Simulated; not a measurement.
A nudged elastic band was laid between two geometries of F5HOW + H2 (10 atoms, charge 0, multiplicity 1).

These are results of an electronic-structure code, RKS B3LYP-D4/def2-SVP, not measurements.

```yaml
movable_images: 5
climbing_image: yes
spring: 5.0 eV/Å²
optimiser: quadratic models (default)
start_path: through a guess of the saddle point
force_threshold: 0.03 eV/Å
iteration_limit: 60
end_points: relaxed
```

Image 0:

```xyz
10
Properties=species:S:1:pos:R:3
W -0.179 -0.373 -0.214
O 0.078 -0.355 1.604
H 0.298 -0.100 2.507
F 1.514 -1.084 -0.521
F 0.517 1.357 -0.334
F -1.899 0.319 -0.050
F -0.885 -2.091 -0.214
F -0.402 -0.293 -2.057
H 1.140 2.324 1.932
H 1.245 2.450 2.676
```

Image 6:

```xyz
10
Properties=species:S:1:pos:R:3
W 0.086 0.243 -0.170
O 0.522 0.053 2.093
H -0.034 -0.700 2.367
F 1.760 -0.565 -0.095
F -0.136 1.707 -1.323
F -1.372 1.063 0.681
F -0.723 -1.335 0.533
F 0.001 -0.604 -1.835
H 1.077 1.471 0.455
H 0.249 0.819 2.622
```

(1) What changes between the two ends?

(2) Give the energies along the band, and the barrier.

(3) What is the geometry of the highest image?

Answers

(1) Bonds broken: H9–H10. Bonds formed: W1–H9, O2–H10. F5HOW + H2 becomes F5H3OW.

(2) The run converged. The highest image is number 3 of 0 to 6, 171.2 kJ/mol above the first end and 106.4 kJ/mol above the last; the last end lies 64.8 kJ/mol above the first. The profile has 2 maxima (images 3, 5) with wells between them (image 4): this band takes more than one step, which may be the mechanism or a detour left from its start path. Neighbouring images differ by up to 1.7 eV, so the band resolves the path poorly. A vibrational analysis at the climbing image gives one clearly imaginary mode, 1164i cm⁻¹: a first-order saddle point. The orbitals stay closed-shell, which can raise the energy where a bond breaks towards radicals; this wasn't checked here.

```
image  path coordinate (Å)  energy (kJ/mol)  H9–H10 (Å)  W1–H9 (Å)  O2–H10 (Å)
    0                 0.00              0.0        0.76       3.69        3.22
    1                 2.37              1.7        0.76       4.18        3.07
    2                 4.74             10.2        0.76       3.38        2.45
    3                 7.11            171.2        0.96       1.92        1.29
    4                 8.97             68.0        2.12       1.70        0.97
    5                10.82             88.1        2.53       1.68        0.97
    6                12.68             64.8        2.41       1.70        0.97
```

(3) 
```xyz
10
Properties=species:S:1:pos:R:3
W 0.081 0.097 -0.008
O -0.260 0.033 2.053
H -0.930 0.693 2.304
F 1.513 0.508 -1.131
F 0.049 1.960 0.178
F -1.774 0.328 0.161
F 0.706 -1.590 0.438
F -0.514 -0.723 -1.573
H 1.607 0.458 1.105
H 0.951 0.391 1.802
```

The run took 4.7 min on 4 threads of Intel(R) Xeon(R) 6975P-C (Granite Rapids), on a shared host, peak memory 0.4 GiB.
